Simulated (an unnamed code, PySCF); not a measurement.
Gas-phase reaction R1 → P1 + P2 + P3, each structure at its B3LYP-D3(BJ)/def2-SVP stationary point, reached from a drawn start (curvature not checked).
R1, H9NO5Si (SMILES N[Si](O)(O)O.O.O) (charge 0, multiplicity 1):
```xyz
16

N      0.7528     0.3648    -1.5204
Si    -0.7339     0.7484    -0.6648
O     -0.3326     1.7474     0.5834
O     -1.7484     1.4716    -1.7486
O     -1.4223    -0.6505    -0.1048
H      0.6281    -0.0454    -2.4462
H      1.3763     1.1670    -1.6135
H     -0.1031     1.2355     1.3841
H     -2.6537     1.6075    -1.4440
H     -1.1656    -0.8152     0.8231
O      0.1317    -0.4678     2.1680
H      0.2833    -0.7448     3.0798
H      0.8316    -0.9087     1.6068
O      1.6347    -1.5691     0.2944
H      1.0312    -2.2696     0.0060
H      1.4899    -0.8710    -0.4031
```
P1, H4O4Si (SMILES O[Si](O)(O)O) (charge 0, multiplicity 1):
```xyz
9

O      0.71113     1.20922    -0.87282
Si     0.00000     0.00000    -0.00002
O     -1.04856     0.73661     1.04287
O     -0.67509    -1.03044    -1.10100
O      1.01252    -0.91540     0.93086
H      0.85175     2.03617    -0.39685
H     -1.28498     0.22309     1.82425
H     -1.01647    -0.61541    -1.90186
H      1.44971    -1.64385     0.47437
```
P2: NH3 (SMILES N), charge 0, multiplicity 1.
P3: H2O (SMILES O), charge 0, multiplicity 1.

P less R. No zero-point or thermal terms. One arrangement of each flexible species, with no search for the lowest. No counterpoise correction.

Correlated levels freeze the cores.

Codes used: the unnamed code with Gaussian orbitals; PySCF for the D3/D4 terms. Each number belongs to the level named beside it.

```csv
level,reaction energy (eV)
HF/aug-cc-pV(T+d)Z,-0.310
BLYP-D4/def2-TZVPPD,0.416
r2SCAN-D3(BJ)/def2-TZVPPD,0.450
B3LYP-D4/def2-TZVPPD,0.394
PBE0-D3(BJ)/def2-TZVPPD,0.465
wB97X-V/def2-TZVPPD,0.347
SCS-MP2/aug-cc-pV(T+d)Z,___
CCSD/aug-cc-pV(D+d)Z,___
CCSD(T)/aug-cc-pV(D+d)Z,___
```

**Question.** What belongs in the gaps?

**Answer.** 
- SCS-MP2/aug-cc-pV(T+d)Z, reaction energy (eV): 0.237
- CCSD/aug-cc-pV(D+d)Z, reaction energy (eV): 0.381
- CCSD(T)/aug-cc-pV(D+d)Z, reaction energy (eV): 0.487
